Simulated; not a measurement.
A nudged elastic band was laid between two geometries of BClH2O + ClH (7 atoms, charge 0, multiplicity 1).

Method: RKS PBE0-D4/def2-SVP.

```json
{
 "movable images": "5",
 "climbing image": "yes",
 "spring": "5.0 eV/Å²",
 "optimiser": "quadratic models (default)",
 "start path": "through a guess of the saddle point",
 "force threshold": "0.03 eV/Å",
 "iteration limit": "60",
 "end points": "relaxed"
}
```

Image 0:

```xyz
7
Properties=species:S:1:pos:R:3
B -0.079 -0.513 0.001
H -0.254 -1.042 1.068
Cl 1.572 -0.063 -0.463
O -1.049 -0.264 -0.883
H -1.922 -0.520 -0.565
Cl 0.073 2.497 1.651
H 0.976 1.910 0.939
```

Image 6:

```xyz
7
Properties=species:S:1:pos:R:3
B -0.183 0.729 -0.534
H 0.622 -0.586 2.442
Cl 1.235 -0.113 -1.163
O -1.405 0.188 -0.604
H -1.413 -0.684 -1.015
Cl -0.003 2.311 0.196
H 0.465 0.159 2.427
```

(1) Which bonds break or form, and what moves?

(2) What energy profile does the band end with?

(3) What is the geometry of the highest image?

## Answers

(1) Bonds broken: B1–H2, Cl6–H7. Bonds formed: B1–Cl6, H2–H7. BClH2O + ClH becomes BCl2HO + H2.

(2) The forces met the threshold. The highest image is number 3 of 0 to 6, 1.12 eV above the first end and 1.68 eV above the last; the last end lies 0.56 eV below the first. The profile has 2 maxima (images 3, 5) with wells between them (image 4): this band takes more than one step, which may be the mechanism or a detour left from its start path. Neighbouring images differ by up to 1.5 eV, so the band resolves the path poorly. A vibrational analysis at the climbing image gives one clearly imaginary mode, 876i cm⁻¹: a first-order saddle point. The orbitals stay closed-shell, which can raise the energy where a bond breaks towards radicals; this wasn't checked here.

```json
{"image": "0", "path coordinate (Å)": "0.00", "energy (eV)": "0.00", "B1–H2 (Å)": "1.20", "Cl6–H7 (Å)": "1.29", "B1–Cl6 (Å)": "3.44"}
{"image": "1", "path coordinate (Å)": "0.91", "energy (eV)": "0.07", "B1–H2 (Å)": "1.21", "Cl6–H7 (Å)": "1.29", "B1–Cl6 (Å)": "3.29"}
{"image": "2", "path coordinate (Å)": "1.82", "energy (eV)": "0.18", "B1–H2 (Å)": "1.22", "Cl6–H7 (Å)": "1.30", "B1–Cl6 (Å)": "3.00"}
{"image": "3", "path coordinate (Å)": "2.73", "energy (eV)": "1.12", "B1–H2 (Å)": "1.34", "Cl6–H7 (Å)": "1.58", "B1–Cl6 (Å)": "2.17"}
{"image": "4", "path coordinate (Å)": "3.89", "energy (eV)": "-0.41", "B1–H2 (Å)": "2.37", "Cl6–H7 (Å)": "2.52", "B1–Cl6 (Å)": "1.78"}
{"image": "5", "path coordinate (Å)": "5.05", "energy (eV)": "-0.36", "B1–H2 (Å)": "2.48", "Cl6–H7 (Å)": "2.80", "B1–Cl6 (Å)": "1.76"}
{"image": "6", "path coordinate (Å)": "6.21", "energy (eV)": "-0.56", "B1–H2 (Å)": "3.35", "Cl6–H7 (Å)": "3.13", "B1–Cl6 (Å)": "1.75"}
```

(3) 
```xyz
7
Properties=species:S:1:pos:R:3
B 0.144 0.087 -0.001
H 0.191 -0.391 1.247
Cl 1.741 -0.094 -0.722
O -0.960 -0.245 -0.705
H -1.801 -0.051 -0.281
Cl -0.079 2.083 0.829
H 0.082 0.615 1.382
```

The run took 8.6 min on 1 thread of Intel(R) Xeon(R) Platinum 8259CL CPU @ 2.50GHz (Skylake/Cascade Lake) (shared host), peak memory 0.18 GiB.
